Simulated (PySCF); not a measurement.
Isomers of C5H12Si. Computed with PySCF, PBE0-D3(BJ)/def2-SVP geometry optimisation, gas phase. One conformer each; no zero-point energy, no entropy. No frequencies were run at this level. Point groups hold within 0.08 Å.

Task: Rank from lowest to highest electronic energy at this level (kcal/mol).
A. `[CH3:1][C@H:2]1[CH2:3][C@@H:4]([SiH3:5])[CH2:6]1` with C1–C2–C3–C4 142°, C2–C3–C4–Si5 -141°, C3–C4–C6–C2 19°, C1–C2–C6–C4 -142°
B. `[CH2:1]=[CH:2][CH2:3][SiH2:4][CH2:5][CH3:6]` with C1–C2–C3–Si4 105°, C2–C3–Si4–C5 -59°, C3–Si4–C5–C6 -59°
C. `[CH2:1]=[CH:2][CH2:3][CH2:4][CH2:5][SiH3:6]` with C1–C2–C3–C4 121°, C2–C3–C4–C5 179°, C3–C4–C5–Si6 178°
D. `[CH3:1]/[CH:2]=[C:3](/[CH3:4])[CH2:5][SiH3:6]` with C2–C3–C5–Si6 88°
E. `[CH3:1][C@H:2]1[CH2:3][C@H:4]([SiH3:5])[CH2:6]1` with C1–C2–C3–C4 140°, C2–C3–C4–Si5 100°, C3–C4–C6–C2 17°, C1–C2–C6–C4 -140°
F. `[CH2:1]=[CH:2][SiH2:3][CH2:4][CH2:5][CH3:6]` with C1–C2–Si3–C4 123°, C2–Si3–C4–C5 179°, Si3–C4–C5–C6 180°
G. `[CH3:1][C@H:2]1[CH2:3][Si@@H:4]([CH3:5])[CH2:6]1` with C1–C2–C3–Si4 149°, C2–C3–Si4–C5 -137°, C3–Si4–C6–C2 19°, C1–C2–C6–Si4 -149°
H. `[CH3:1][C@H:2]1[CH2:3][Si@H:4]([CH3:5])[CH2:6]1` with C1–C2–C3–Si4 99°, C2–C3–Si4–C5 134°, C3–Si4–C6–C2 -16°, C1–C2–C6–Si4 -99°
I. `[CH3:1][CH2:2][CH2:3][C@@H:4]1[CH2:5][SiH2:6]1` with C1–C2–C3–C4 179°, C2–C3–C4–C5 -74°
J. `[SiH3:1][CH:2]1[CH2:3][CH2:4][CH2:5][CH2:6]1` with Si1–C2–C3–C4 167°, C2–C3–C4–C5 -31°, C3–C4–C5–C6 8°, C4–C5–C6–C2 18°

Result: G (0.0), J (0.5), H (0.9), B (12.6), D (13.6), F (15.6), A (17.5), E (17.7), C (20.9), I (24.9).

As drawn, the lowest has a four-membered ring, which the highest lacks; the highest has a three-membered ring, which the lowest lacks. Neighbours under 2.5 kcal/mol apart (C[C@H]1C[Si@@H](C)C1 and [SiH3]C1CCCC1; [SiH3]C1CCCC1 and C[C@H]1C[Si@H](C)C1; C=CC[SiH2]CC and C/C=C(/C)C[SiH3]; C/C=C(/C)C[SiH3] and C=C[SiH2]CCC; others) can change places with a better method, another conformer or zero-point energy. C[C@H]1C[Si@@H](C)C1 and C[C@H]1C[Si@H](C)C1 are stereoisomers, 0.9 kcal/mol apart in the conformers taken. C[C@H]1C[C@@H]([SiH3])C1 and C[C@H]1C[C@H]([SiH3])C1 are stereoisomers, 0.2 kcal/mol apart in the conformers taken.

```tsv
SMILES	E (Eh)	E rel (kcal/mol)	dipole (D)	point group	A, B, C (MHz)
C[C@H]1C[Si@@H](C)C1	-486.66327	0.0	0.57	Cs	6392, 1649, 1538
[SiH3]C1CCCC1	-486.66244	0.5	0.96	near Cs	6030, 1757, 1472
C[C@H]1C[Si@H](C)C1	-486.66184	0.9	0.63	Cs	6174, 1769, 1651
C=CC[SiH2]CC	-486.64325	12.6	0.39	C1	3422, 1910, 1432
C/C=C(/C)C[SiH3]	-486.64156	13.6	0.65	C1	3216, 1998, 1403
C=C[SiH2]CCC	-486.63844	15.6	0.74	C1	9525, 992.1, 953.5
C[C@H]1C[C@@H]([SiH3])C1	-486.63536	17.5	1.11	Cs	7044, 1428, 1364
C[C@H]1C[C@H]([SiH3])C1	-486.63506	17.7	0.98	Cs	6843, 1521, 1455
C=CCCC[SiH3]	-486.62991	20.9	0.65	C1	11271, 856.8, 840.4
CCC[C@@H]1C[SiH2]1	-486.62357	24.9	0.23	C1	8395, 1189, 1128
```

Task: How do the relative energies change in single points at PBE0/pcSseg-1 (no added dispersion term) on the same geometries?

Result: 
```
                  SMILES  PBE0-D3(BJ)/def2-SVP (kcal/mol)  PBE0/pcSseg-1 (kcal/mol)  shift
    C[C@H]1C[Si@@H](C)C1                              0.0                       0.0    0.0
           [SiH3]C1CCCC1                              0.5                       2.5   +2.0
     C[C@H]1C[Si@H](C)C1                              0.9                       1.2   +0.3
            C=CC[SiH2]CC                             12.6                      11.9   -0.7
        C/C=C(/C)C[SiH3]                             13.6                      13.8   +0.2
            C=C[SiH2]CCC                             15.6                      13.7   -1.9
C[C@H]1C[C@@H]([SiH3])C1                             17.5                      18.8   +1.3
 C[C@H]1C[C@H]([SiH3])C1                             17.7                      19.2   +1.5
            C=CCCC[SiH3]                             20.9                      19.8   -1.1
      CCC[C@@H]1C[SiH2]1                             24.9                      25.0   +0.1
```

Each column counts from its own lowest isomer. The lowest isomer stays, but the order above it changes; the largest shift is 2.0 kcal/mol.

Task: As an exercise, what shares would exp(−E/RT) give at 1000 K from these electronic energies alone (no entropy, no degeneracies)?

Result: RT = 1.987 kcal/mol: C[C@H]1C[Si@@H](C)C1 41.5 %, [SiH3]C1CCCC1 31.9 %, C[C@H]1C[Si@H](C)C1 26.4 %, C=CC[SiH2]CC 0.1 %, C/C=C(/C)C[SiH3] under 0.1 %, C=C[SiH2]CCC under 0.1 %, C[C@H]1C[C@@H]([SiH3])C1 under 0.1 %, C[C@H]1C[C@H]([SiH3])C1 under 0.1 %, C=CCCC[SiH3] under 0.1 %, CCC[C@@H]1C[SiH2]1 under 0.1 %.

Wall times with 18 atoms in the input: PBE0/pcSseg-1 NMR shielding (10 runs), 15 to 65 s each; PBE0-D3(BJ)/def2-SVP geometry optimisation (10 runs), 34 s to 2.8 min each. They ran on one thread of various Arm Neoverse and Intel Xeon processors (where recorded). This isn't a like-for-like benchmark. Some hosts were shared, so the times are rough.
